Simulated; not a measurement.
One change: `CC(=O)[Te][SiH3]` becomes `CC(=O)C#N`.

PBE0-D4/def2-TZVP geometries, multiplicity 1. Each molecule was computed in one conformer, which needn't be the lowest.

Elements past krypton have def2 core potentials.

| property | `CC(=O)[Te][SiH3]` |
| --- | --- |
| size of the dipole moment (PBE/def2-TZVPP) / D | 2.54 |
| HOMO–LUMO gap (B3LYP/def2-TZVPP) / eV | 5.29 |
| HOMO energy (PBE0/def2-TZVPP) / eV | -6.66 |
| LUMO energy (ωB97M-V/def2-TZVPP) / eV | 0.83 |
| HOMO–LUMO gap (PBE0/def2-TZVPP) / eV | 5.70 |
| HOMO energy (ωB97M-V/def2-TZVPP) / eV | -8.70 |

Q: What does the change do to each property? (An estimate is asked.)

A: the program gave:
```csv
property,`CC(=O)C#N`,shift
size of the dipole moment (PBE/def2-TZVPP) / D,3.43,0.89
HOMO–LUMO gap (B3LYP/def2-TZVPP) / eV,5.80,0.51
HOMO energy (PBE0/def2-TZVPP) / eV,-8.80,-2.14
LUMO energy (ωB97M-V/def2-TZVPP) / eV,-0.18,-1.01
HOMO–LUMO gap (PBE0/def2-TZVPP) / eV,6.30,0.60
HOMO energy (ωB97M-V/def2-TZVPP) / eV,-11.26,-2.56
```

With PBE0 the HOMO falls by 2.14 eV and the LUMO falls by 1.54 eV, so the gap widens by about 0.60 eV. PBE moves the HOMO by -1.42 eV and ωB97M-V by -2.56 eV. Dipoles are sizes alone; their direction can turn.

B3LYP here is the variant with VWN-RPA as its local correlation; programs differ in this.

Spin–orbit coupling is left out; it splits and shifts lone-pair levels of the heavy atoms by tenths of an eV.

Positive LUMOs are unbound, so they and the gaps depend on the basis.

Wall times of runs on species here (8 to 11 atoms): PBE0-D4/def2-TZVPP single point (2 runs), 2.1 to 3.6 s each on 2 to 4 threads; PBE0-D4/def2-TZVP vibrational analysis, 73 s on one NVIDIA H100 GPU, with 2 threads. They ran on AMD EPYC 7R13 or Arm Neoverse V2. The hosts and some GPUs were shared with other jobs. The program was a development build.
